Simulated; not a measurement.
Er XX, 49 electrons, occupied as [Kr] 4d10 4f1 5s2 (not the ground configuration). Calculated with a radial shooting solver on a logarithmic mesh with Libxc functionals: Dirac Kohn-Sham, revPBE, spin-unpolarised, spherical densities, finite nucleus; open shells fill j = l - 1/2 first; Fermi nuclear charge, rms radius 5.2516 fm.

Radial electron density D(r) = 4 pi r^2 rho(r):

r (bohr),D(r) (e/bohr)
0.002422,20.75
0.003154,29.70
0.004107,41.26
0.005348,55.14
0.006963,70.11
0.009067,83.72
0.01181,92.58
0.01537,93.96
0.02002,88.68
0.02607,83.40
0.03394,87.94
0.0442,105.0
0.05755,121.1
0.07494,117.1
0.09758,98.77
0.1271,96.50
0.1654,109.3
0.2154,93.61
0.2805,54.55
0.3653,45.22
0.4756,51.10
0.6193,33.85
0.8064,13.22
1.05,4.315
1.367,0.9390
1.78,0.07327
2.318,0.001282

D(r) has 4 maxima, at r = 0.0141, 0.0628, 0.172, 0.457 bohr, and minima at 0.0271, 0.114, 0.337 bohr, inside which lie 2.01, 11.17, 29.07 electrons.

The calculation behind this took 0.13 s of wall time on one thread of Arm Neoverse V2. The host was shared, so the time is rough.
